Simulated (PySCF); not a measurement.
NICS in isomers of C9H10O2.

Definitions: NICS(0) = −σiso at the ring centroid; NICS(1) = −σiso and NICS(1)zz = −σzz at ±1 Å along the ring normal z. Level: GIAO PBE0/pcSseg-1 (PySCF, non-relativistic, gas phase) on the GFN2-xTB geometries, one conformer each. Atom numbers follow the mapped SMILES.

Question: Order these rings by mean NICS(1)zz, lowest (most negative) first (ppm).
A. ring C3–C4–C5–C6–O11 in `[O:1]=[CH:2][c:3]1[cH:4][cH:5][c:6]([CH:7]2[CH2:8][CH2:9][CH2:10]2)[o:11]1`
B. ring C6–C7–C8–C9–O10 in `[O:1]=[C:2]1[CH2:3][CH2:4][C@@H:5]([c:6]2[cH:7][cH:8][cH:9][o:10]2)[CH2:11]1`
C. ring C3–C4–C5–C10–C11 in `[CH2:1]=[CH:2][C:3]1=[CH:4][C:5]([C:6](=[O:7])[O:8][CH3:9])=[CH:10][CH2:11]1`

Answer: B (-26.0), A (-23.7), C (-7.1).

```tsv
SMILES	ring	NICS(0)	NICS(1)	NICS(1)zz	HOMA	rms pucker (Å)	ring atoms with four or more neighbours
O=C1CC[C@@H](c2ccco2)C1	5-membered ring with O; formal bonds all aromatic	-11.9	-10.3	-26.0	0.45	0.00	0
O=Cc1ccc(C2CCC2)o1	5-membered ring with O; formal bonds all aromatic	-10.5	-10.0	-23.7	0.53	0.00	0
C=CC1=CC(C(=O)OC)=CC1	5-membered carbocycle; formal bonds 2 double, 3 single	-1.4	-4.7	-7.1	–	0.00	1
```

NICS(0) gives the same order. The isotropic NICS(1) gives the same order. HOMA uses Krygowski's 1993 parameters; it is left out where a ring has a four-coordinate atom, a triple bond, no multiple bond or a kind of bond without parameters. NICS(1) and NICS(1)zz are means over the two faces.

Cost: 3 timed runs behind this (PBE0/pcSseg-1 NMR shielding; inputs of 21 atoms) needed 53 to 77 s of wall time each, on one thread of Arm Neoverse V1 (where recorded). Some hosts were shared with other jobs.
